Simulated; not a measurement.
The numbers below are computed, except where a source is named.
Orbital eigenvalues (eV) of the americium ion Am+, [Rn] 5f7 7s1, at several levels of relativity; Dirac values are averaged over j with weights 2j + 1. Spin-unpolarised spherical Kohn-Sham, PBEsol, point nucleus unless stated (finite: rms radius 5.9048 fm), a radial shooting solver on a logarithmic mesh with Libxc functionals. A level marked "c x" has the speed of light scaled by that factor and shares open shells by 2j + 1; other Dirac levels either fill j = l - 1/2 first or share by 2j + 1.

shell  non-rel.  scalar-rel.  Dirac, 2j+1 shares  Dirac, 2j+1 shares, finite nucleus  change of magnitude, last against first (%)
3d      -3942.2      -3929.8             -3914.8                             -3915.2                                        -0.68
4s      -1224.5      -1579.3             -1572.3                             -1569.3                                       +28.16
4p      -1089.3      -1195.9             -1217.0                             -1217.0                                       +11.73
4d      -836.54      -829.33             -825.97                             -826.10                                        -1.25
4f      -485.07      -446.97             -444.58                             -444.67                                        -8.33
5s      -268.79      -359.42             -357.66                             -356.89                                       +32.78
5p      -215.38      -238.94             -244.35                             -244.36                                       +13.46
5d      -121.52      -117.38             -116.82                             -116.85                                        -3.84
6s      -41.534      -57.244             -56.958                             -56.811                                       +36.78
6p      -27.088      -29.249             -30.277                             -30.284                                       +11.80
5f      -14.974      -8.8421             -8.7212                             -8.7364                                       -41.66
7s      -7.5906      -9.0363             -9.0509                             -9.0365                                       +19.05

Time and hardware: 4 timed runs behind this took 0.2 to 0.32 s of wall time each, on one thread of Arm Neoverse N1. The hosts were shared, so the times are rough.
